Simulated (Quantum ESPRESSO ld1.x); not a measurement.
ld1.x (Quantum ESPRESSO 7.5) input

```
 &input
    atom='Cf',
    iswitch=1,
    rel=1,
    dft='REVPBE',
    config='[Kr] 4d8 5s0 5p0',
    verbosity='high',
    prefix='ld1',
    max_out_wfc=37,
    file_charge='ld1.rho',
 /
```

Command: `OMP_NUM_THREADS=1 ld1.x < ld1.in > ld1.out`

It prints:

```
     Program LD1 v.7.5 starts

     --------------------------- All-electron run ----------------------------

     scalar relativistic calculation

     atomic number is 98.00
     dft =REVPBE   lsd =0 sic =0 latt =0  beta=0.20 tr2=1.0E-14
     Exchange-correlation= REVPBE
                           (   1   4   4   4   0   0   0)
     mesh =2149 r(mesh) =  99.38811 a.u. xmin = -8.00 dx = 0.00800
     1 Ry =  13.60569312 eV, c = 137.03599908

     n l     nl                  e(Ry)          e(Ha)          e(eV)
     1 0     1S 1( 2.00)  -10190.762641527   -5095.381320763-138652.3891899
     2 0     2S 1( 2.00)   -2119.946128198   -1059.973064099 -28843.3364575
     2 1     2P 1( 6.00)   -1754.923526844    -877.461763422 -23876.9509606
     3 0     3S 1( 2.00)    -695.185631368    -347.592815684  -9458.4823639
     3 1     3P 1( 6.00)    -594.758850980    -297.379425490  -8092.1064086
     4 0     4S 1( 2.00)    -311.848650077    -155.924325038  -4242.9170338
     4 1     4P 1( 6.00)    -275.921016105    -137.960508052  -3754.0966713
     3 2     3D 1(10.00)    -518.431390389    -259.215695195  -7053.6184030
     4 2     4D 1( 8.00)    -245.734333753    -122.867166877  -3343.3859348
     5 0     5S 1( 0.00)    -175.098500985     -87.549250493  -2382.3364707
     5 1     5P 1( 0.00)    -159.257151323     -79.628575662  -2166.8039285

     final scf error:  1.6E-15 reached in  43 iterations

     Etot =  -61629.870253 Ry,  -30814.935127 Ha, -838517.101875 eV

     Ekin =   75743.561849 Ry,   37871.780925 Ha, 1030543.658561 eV
     Encl = -148887.499834 Ry,  -74443.749917 Ha,-2025717.632588 eV
     Eh   =   12341.011385 Ry,    6170.505693 Ha,  167908.013733 eV
     Exc  =    -826.943654 Ry,    -413.471827 Ha,  -11251.141580 eV

     normalization and overlap integrals

     s(1S/1S) =  1.000000  <r> =   0.0124  <r2> =    0.0002  r(max) =   0.0072
     s(1S/2S) = -0.063837
     s(1S/3S) = -0.027954
     s(1S/4S) = -0.015358
     s(1S/5S) = -0.009767
     s(2S/2S) =  1.000000  <r> =   0.0519  <r2> =    0.0032  r(max) =   0.0438
     s(2S/3S) = -0.018664
     s(2S/4S) = -0.009712
     s(2S/5S) = -0.006072
     s(2P/2P) =  1.000000  <r> =   0.0493  <r2> =    0.0030  r(max) =   0.0382
     s(2P/3P) = -0.013767
     s(2P/4P) = -0.006993
     s(2P/5P) = -0.004381
     s(3S/3S) =  1.000000  <r> =   0.1331  <r2> =    0.0203  r(max) =   0.1238
     s(3S/4S) = -0.007318
     s(3S/5S) = -0.004323
     s(3P/3P) =  1.000000  <r> =   0.1385  <r2> =    0.0222  r(max) =   0.1278
     s(3P/4P) = -0.006063
     s(3P/5P) = -0.003571
     s(4S/4S) =  1.000000  <r> =   0.2708  <r2> =    0.0826  r(max) =   0.2648
     s(4S/5S) = -0.003468
     s(4P/4P) =  1.000000  <r> =   0.2877  <r2> =    0.0938  r(max) =   0.2822
     s(4P/5P) = -0.003015
     s(3D/3D) =  1.000000  <r> =   0.1261  <r2> =    0.0185  r(max) =   0.1047
     s(3D/4D) = -0.004550
     s(4D/4D) =  1.000000  <r> =   0.2872  <r2> =    0.0944  r(max) =   0.2778
     s(5S/5S) =  1.000000  <r> =   0.4709  <r2> =    0.2477  r(max) =   0.4824
     s(5P/5P) =  1.000000  <r> =   0.5001  <r2> =    0.2804  r(max) =   0.5143

     ------------------------ End of All-electron run ------------------------
```

Run on one thread of a shared host, so times are rough (Intel(R) Xeon(R) Processor @ 2.60GHz): 0.81 s of CPU time, 0.86 s wall, 43 iterations on 2149 mesh points.
